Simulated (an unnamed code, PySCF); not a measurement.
Gas-phase reaction (SMILES): FB(F)Cl + Cl (HCl) → FB(Cl)Cl + F (HF); hydrogen chloride cleaves one B-F bond, a model of a ligand-exchange step.

Geometries: B3LYP-D3(BJ)/def2-TZVP minima from the unnamed code. Correlated levels leave the core frozen unless marked. No spin-orbit coupling. No relativistic terms. CBS(X,Y): correlation extrapolated as X^-3; Hartree-Fock from the larger set. Thermal terms are rigid-rotor harmonic-oscillator values from B3LYP-D3(BJ) frequencies (unnamed code or PySCF) at 298.15 K and 1 atm. 1 Eh = 627.5095 kcal/mol.

```csv
species,"E, CCSD(T)/CBS(cc-pV(T+d)Z,cc-pV(Q+d)Z) (unnamed code) (Eh)","E, r2SCAN-D4/def2-TZVPD (unnamed code + dftd4) (Eh)",H - E (Eh),G - E (Eh)
FB(F)Cl,-684.31087,-684.88875,0.01548,-0.01583
Cl (HCl),-460.37849,-460.78611,0.01000,-0.01120
FB(Cl)Cl,-1044.27408,-1045.20371,0.01416,-0.01849
F (HF),-100.39146,-100.44728,0.01259,-0.00713
```

Question: Work out ΔE and ΔH, ΔG, ΔS and the equilibrium constant at 298.15 K at the first level, then ΔH at the second.

Answer: 
1. ΔE = [(-1044.27408) + (-100.39146)] - [(-684.31087) + (-460.37849)] = 0.02382 Eh = 14.9 kcal/mol at CCSD(T)/CBS(cc-pV(T+d)Z,cc-pV(Q+d)Z).
2. The terms H - E add up to 0.00127 Eh, so ΔH = (0.02382 + (0.00127))×627.5095 = 15.7 kcal/mol.
3. The terms G - E add up to 0.00141 Eh, so ΔG = 15.8 kcal/mol, and ΔS = (0.00127 - (0.00141))×627509.5/298.15 = -0.3 cal/(mol K).
4. log10 K = -ΔG/(RT ln 10) = -11.6, with RT ln 10 = 1.3642 kcal/mol.
5. At r2SCAN-D4/def2-TZVPD the same steps give ΔE = 15.0 and ΔH = 15.8 kcal/mol, less than 0.1 from the first level before rounding.
6. These values are not checked against measurement here, since the tables used lack a sound gas-phase enthalpy of formation for at least one species.
